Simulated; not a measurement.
Values are calculated unless marked as measured or tabulated.
Question: All-electron atom: the mendelevium ion Md2+ in [Rn] 5f12 7s1 (not the ground configuration). Level of theory: Dirac Kohn-Sham, PBE, spin-unpolarised, spherical densities, point nucleus; open shells are shared between the two j in proportion to 2j + 1 (a radial shooting solver on a logarithmic mesh with Libxc functionals). Some entries of the table are withheld. Estimate them.

| orbital | occ. | eigenvalue (eV) | <r^2> (bohr^2) | <1/r> (bohr^-1) |
|---|---|---|---|---|
| 1s1/2 | 2 | -146263.9 | 0.0001977 | 148.2 |
| 2s1/2 | 2 | -28351.53 | 0.002867 | 38.27 |
| 2p1/2 | 2 | -27397.80 | 0.001932 | 38.06 |
| 2p3/2 | 4 | -21227.69 | 0.003089 | 25.41 |
| 3s1/2 | 2 | -7375.424 | 0.01867 | 13.71 |
| 3p1/2 | 2 | -6946.016 | 0.01662 | 13.57 |
| 3p3/2 | 4 | -5489.520 | 0.02264 | 10.21 |
| 3d3/2 | 4 | -4843.832 | 0.01678 | 10.11 |
| 3d5/2 | 6 | -4566.900 | 0.01835 | 9.508 |
| 4s1/2 | 2 | -1991.025 | 0.08501 | 5.869 |
| 4p1/2 | 2 | -1793.177 | 0.08389 | 5.742 |
| 4p3/2 | 4 | -1395.990 | 0.1094 | 4.593 |
| 4d3/2 | 4 | -1092.405 | 0.1062 | 4.421 |
| 4d5/2 | 6 | -1022.485 | 0.1139 | 4.209 |
| 4f5/2 | 6 | (1) | 0.1025 | 3.973 |
| 4f7/2 | 8 | (2) | 0.1060 | 3.894 |
| 5s1/2 | 2 | -475.0462 | 0.3457 | 2.666 |
| 5p1/2 | 2 | -393.3023 | 0.3681 | 2.548 |
| 5p3/2 | 4 | -289.5179 | 0.4806 | 2.106 |
| 5d3/2 | 4 | -172.0360 | 0.5775 | 1.888 |
| 5d5/2 | 6 | -156.7487 | 0.6233 | 1.802 |
| 6s1/2 | 2 | -82.3415 | 1.657 | 1.113 |
| 6p1/2 | 2 | -57.6903 | 2.047 | 0.9899 |
| 6p3/2 | 4 | -41.1519 | 2.928 | 0.8000 |
| 5f5/2 | 5.14286 | -27.6529 | (3) | 1.299 |
| 5f7/2 | 6.85714 | -25.3921 | (4) | 1.260 |
| 7s1/2 | 1 | -17.8015 | (5) | 0.4115 |

Answer: 
(1) 4f5/2 eigenvalue (eV): -622.4486
(2) 4f7/2 eigenvalue (eV): -602.9091
(3) 5f5/2 <r^2> (bohr^2): 1.273
(4) 5f7/2 <r^2> (bohr^2): 1.364
(5) 7s1/2 <r^2> (bohr^2): 10.49

The run behind this needed 0.22 s of wall time on one thread (processor not recorded).
